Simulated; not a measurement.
Values are calculated unless marked as measured or tabulated.
Species: Sg3+. Configuration: [Rn] 5f14 6d3.

Level of theory: Dirac Kohn-Sham, Slater X-alpha with alpha = 0.905, spin-unpolarised, spherical densities, finite nucleus; open shells fill j = l - 1/2 first; Fermi nuclear charge, rms radius 5.97 fm (estimated from 0.836 A^(1/3) + 0.57 fm) (a radial shooting solver on a logarithmic mesh with Libxc functionals).

Energy parts (eV):
| part | energy |
|---|---|
| total | -1113673.04 |
| kinetic | 1501988.21 |
| electron-nucleus | -2996546.56 |
| Hartree | 403050.54 |
| exchange | -22165.23 |

Orbitals (lengths in bohr, moments of r in powers of bohr; <r^-3> diverges for s and p1/2):
| orbital | occ. | eigenvalue (eV) | <r^4> | <r^2> | <r^-3> | small-component weight |
|---|---|---|---|---|---|---|
| 1s1/2 | 2 | -165531.8 | 8.800e-08 | 0.0001702 | - | 1.79e-01 |
| 2s1/2 | 2 | -32850.51 | 0.00001094 | 0.002439 | - | 4.37e-02 |
| 2p1/2 | 2 | -31950.87 | 5.867e-06 | 0.001605 | - | 4.41e-02 |
| 2p3/2 | 4 | -23931.97 | 0.00001497 | 0.002753 | 60220 | 3.47e-02 |
| 3s1/2 | 2 | -8699.565 | 0.0003895 | 0.01594 | - | 1.53e-02 |
| 3p1/2 | 2 | -8262.029 | 0.0003179 | 0.01402 | - | 1.53e-02 |
| 3p3/2 | 4 | -6344.336 | 0.0006251 | 0.01997 | 15970 | 1.25e-02 |
| 3d3/2 | 4 | -5649.156 | 0.0003799 | 0.01469 | 2888 | 1.24e-02 |
| 3d5/2 | 6 | -5298.534 | 0.0004544 | 0.01623 | 2013 | 1.18e-02 |
| 4s1/2 | 2 | -2429.571 | 0.007392 | 0.07189 | - | 5.87e-03 |
| 4p1/2 | 2 | -2218.491 | 0.007199 | 0.07013 | - | 5.79e-03 |
| 4p3/2 | 4 | -1682.526 | 0.01296 | 0.09466 | 4569 | 4.70e-03 |
| 4d3/2 | 4 | -1349.072 | 0.01252 | 0.09067 | 800.6 | 4.48e-03 |
| 4d5/2 | 6 | -1257.334 | 0.01451 | 0.09786 | 539.3 | 4.25e-03 |
| 4f5/2 | 6 | -817.2680 | 0.01245 | 0.08550 | 144.3 | 3.90e-03 |
| 4f7/2 | 8 | -790.7752 | 0.01335 | 0.08871 | 132.0 | 3.80e-03 |
| 5s1/2 | 2 | -614.4155 | 0.1126 | 0.2844 | - | 2.15e-03 |
| 5p1/2 | 2 | -522.7950 | 0.1255 | 0.2980 | - | 2.04e-03 |
| 5p3/2 | 4 | -375.7532 | 0.2286 | 0.4018 | 1244 | 1.60e-03 |
| 5d3/2 | 4 | -241.0700 | 0.3232 | 0.4670 | 192.2 | 1.37e-03 |
| 5d5/2 | 6 | -219.5744 | 0.3813 | 0.5068 | 126.5 | 1.28e-03 |
| 5f5/2 | 6 | -65.2614 | 1.203 | 0.8179 | 22.19 | 8.33e-04 |
| 5f7/2 | 8 | -61.3584 | 1.350 | 0.8630 | 19.80 | 7.96e-04 |
| 6s1/2 | 2 | -122.5099 | 2.326 | 1.281 | - | 5.70e-04 |
| 6p1/2 | 2 | -92.3242 | 3.334 | 1.514 | - | 4.82e-04 |
| 6p3/2 | 4 | -65.8543 | 7.104 | 2.204 | 209.0 | 3.31e-04 |
| 6d3/2 | 3 | -32.4321 | 23.94 | 3.903 | 19.26 | 1.81e-04 |
| 6d5/2 | 0 | -30.3381 | 29.20 | 4.317 | 12.18 | 1.63e-04 |

The highest occupied level is 6d3/2 at -32.432 eV. The density falls to 0.001 e/bohr^3 at r = 3.48 bohr. Summed over all electrons, <r^2> = 48.76 bohr^2, which gives a Langevin (diamagnetic) susceptibility term of -38.6 x 10^-6 cm^3/mol. The electron density at the nucleus is 2.052e+07 e/bohr^3.

Time and hardware: the calculation behind this took 0.26 s of wall time on one thread (processor not recorded).
